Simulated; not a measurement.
A set of 12 reactions (substitution), with CCSD(T)/CBS values in kJ/mol:

```tsv
reaction	ΔE
`C#CC[SeH]` + `BS` → `BSC#C` + `C[SeH]`	54.2
`OC(F)BCl` + `C[SeH]` → `C[Se]C(O)F` + `BCl`	29.2
`CC(F)OC(F)F` + `BN` → `BNC(C)F` + `OC(F)F`	-13.0
`OC[SiH2]S` + `C[SiH2]O` → `C[SiH2]OCO` + `[SiH3]S`	34.6
`CC1C[SiH2]S1` + `NN` → `CNN` + `C1CS[SiH2]1`	37.1
`FCOCC(F)F` + `O[SiH3]` → `FC(F)O[SiH3]` + `COCF`	3.8
`CCCC(=O)OC` + `CNC` → `CCCC(=O)N(C)C` + CH₃OH	-2.0
`CCCC(=O)OC` + `CCCO` → `CCCOC(=O)OC` + `CCC`	-21.0
`BC(=C)[SiH2][SiH3]` + `NCF` → `BC(=C)NCF` + `[SiH3][SiH3]`	34.6
`C#CN[AsH][SiH3]` + `COC(=O)O` → `C#COC(=O)OC` + `N[AsH][SiH3]`	71.6
`C#[C][ZnH]` + `CC=N` → `C#C/N=C\C` + `[ZnH2]`	97.3
`C#CC[SeH]` + `O=CO` → `C#CCOC=O` + H₂Se	38.5
```

Isolated molecules relaxed with PBE0-D4/def2-TZVP; ΔE leaves out vibrations. CCSD(T)/CBS is the MP2 limit (def2-TZVPP, def2-QZVPP) plus CCSD(T) − MP2 in def2-TZVPP, frozen cores. This one scheme is used for every species. Functionals use def2-TZVPP. B3LYP here is the variant with VWN-RPA as its local correlation; programs differ in this. For As, Se outer-core shells are correlated without core-valence functions, which leaves a few kJ/mol of doubt a bond. Scalar relativity is left out up to krypton. Each species was taken in one conformer, which may not be the lowest.

Q: Give the mean, mean absolute and largest difference (level minus CCSD(T)/CBS, kJ/mol) for: PBE-D4, r2SCAN-D4, PBE0-D4, B3LYP-D4, ωB97X-V, B2PLYP, PBE0, HF/def2-TZVPP, MP2/def2-TZVPP, SCS-MP2/def2-TZVPP, CCSD/def2-TZVPP, HF/def2-QZVPP, SCS-MP2/def2-QZVPP, MP2/CBS(def2). (An estimate is asked.)

A: Computed: 
| level | mean | mean absolute | largest |
| --- | --- | --- | --- |
| PBE-D4 | -7.3 | 8.3 | -33.6 |
| r2SCAN-D4 | -6.2 | 7.7 | -23.5 |
| PBE0-D4 | -5.1 | 6.8 | -25.1 |
| B3LYP-D4 | -3.6 | 6.3 | -23.7 |
| ωB97X-V | -3.2 | 4.9 | -9.2 |
| B2PLYP | -2.1 | 4.4 | -8.7 |
| PBE0 | -5.0 | 7.1 | -22.2 |
| HF/def2-TZVPP | 3.2 | 14.3 | 60.7 |
| MP2/def2-TZVPP | -1.0 | 3.9 | -16.7 |
| SCS-MP2/def2-TZVPP | -0.4 | 2.3 | -5.3 |
| CCSD/def2-TZVPP | 0.8 | 4.0 | 14.1 |
| HF/def2-QZVPP | 3.0 | 14.1 | 59.6 |
| SCS-MP2/def2-QZVPP | 0.1 | 1.7 | 3.8 |
| MP2/CBS(def2) | -0.3 | 5.0 | -18.2 |

The largest T1 diagnostic in the set is 0.016, for `[ZnH2]` (customary mark 0.02).

CCSD(T)/CBS is a level of theory with its own doubt, and the functionals carry their triple-zeta basis error, so these figures describe this set and don't rank the functionals.

Wall-clock times of runs on species here (3 to 21 atoms): PBE-D4/def2-TZVPP single point (45 runs), 0.6 to 4.9 s each on 2 to 4 threads, plus one NVIDIA H100 GPU for 5 of the runs; r2SCAN-D4/def2-TZVPP single point (45 runs), 1.1 to 8.5 s each on 2 to 4 threads, plus one NVIDIA H100 GPU for 5 of the runs; PBE0-D4/def2-TZVP relaxation (45 runs), 3.1 s to 1.8 min each on 2 to 4 threads, plus one NVIDIA H100 GPU for 6 of the runs; PBE0-D4/def2-TZVP vibrational analysis (34 runs), 3.1 s to 5.2 min each on 2 to 4 threads. They ran on various AMD EPYC, Arm Neoverse and Intel Xeon processors (where recorded). Some hosts and some GPUs were shared, and the program was a development build.
